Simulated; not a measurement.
Program: an electronic-structure code. Geometries: PBE0-D4/def2-TZVP. ΔE: electronic, gas phase. CCSD(T)/CBS adds triple-zeta CCSD(T) − MP2 to the extrapolated MP2 energy (def2 sets, frozen cores). This one scheme is used for every species. Double bonds are as drawn, so ΔE can hold a change between cis and trans. Functionals use def2-TZVPP. B3LYP here is the variant with VWN-RPA as its local correlation; programs differ in this. def2 core potentials past Kr. For I outer-core shells are correlated without core-valence functions, which leaves a few kJ/mol of doubt a bond. One conformer a species, not always the lowest.

Reaction (hydrogenolysis of the Si–I bond): `N/C=C\[SiH2]I` + H₂ → `N/C=C/[SiH3]` + HI

`N/C=C\[SiH2]I`:

Z-matrix (Å, degrees):
```
Si
I 1 2.482
C 1 1.824 2 111.5
H 1 1.482 2 106.7 3 -121.4
H 1 1.485 2 102.9 3 123.0
C 3 1.349 1 126.5 2 52.9
H 3 1.085 1 117.2 2 -127.4
N 6 1.357 3 127.0 1 -0.7
H 6 1.088 3 119.6 1 177.6
H 8 1.009 6 118.8 3 -18.7
H 8 1.003 6 118.2 3 -166.3
```

H₂:

Z-matrix (Å, degrees):
```
H
H 1 0.746
```

`N/C=C/[SiH3]`:

Cartesian coordinates in Å:
```
N -0.620 2.014 -0.685
C -0.552 0.717 -0.258
C 0.561 0.012 0.003
Si 0.496 -1.758 0.485
H 0.210 2.578 -0.609
H -1.483 2.510 -0.553
H -1.527 0.241 -0.177
H 1.522 0.518 -0.088
H 1.204 -2.645 -0.482
H -0.932 -2.180 0.550
H 1.122 -2.008 1.816
```

HI:

Z-matrix (Å, degrees):
```
I
H 1 1.610
```

CCSD(T)/CBS gives +0.81 eV.

Problem. Another level gave +0.84 eV. Which?
A. B3LYP/def2-TZVPP
B. CCSD(T)/def2-TZVPP
C. SCS-MP2/def2-TZVPP
D. PBE-D4/def2-TZVPP

Solution. D. PBE-D4 0.84, B3LYP 0.61, SCS-MP2/def2-TZVPP 0.73, CCSD(T)/def2-TZVPP 0.69 eV.

Largest T1 diagnostic among the species: 0.012.

The D4 term adds +0.16 eV with B3LYP and +0.09 eV with PBE0; it sums over pairs of atoms, weighted by their polarisabilities, and B3LYP, whose exchange is more repulsive, gets the larger term. In def2-TZVPP, CCSD(T) changes the Hartree–Fock value by +0.20 eV (the triples alone add +0.06 eV) and MP2 changes it by +0.37 eV.

CCSD(T)/CBS has its own doubt, a few kJ/mol and more with outer-core shells, so smaller differences from it don't rank the levels.

Wall-clock times of runs on species here (2 to 11 atoms): PBE-D4/def2-TZVPP single point (4 runs), 0.1 to 3.4 s each on 2 to 4 threads; PBE0-D4/def2-TZVPP single point (4 runs), 0.05 to 4.7 s each on 2 to 4 threads; PBE0-D4/def2-TZVP vibrational analysis (3 runs), 0.15 s to 2.4 min each on 2 threads; PBE0-D4/def2-TZVP relaxation (4 runs), 0.15 to 45 s each on 2 to 4 threads; CCSD(T)/def2-TZVPP single point (4 runs), 0.1 s to 7.1 min each on 2 to 4 threads. They ran on Arm Neoverse V1 or Arm Neoverse V2 (where recorded). Some hosts were shared with other jobs. The program was a development build.
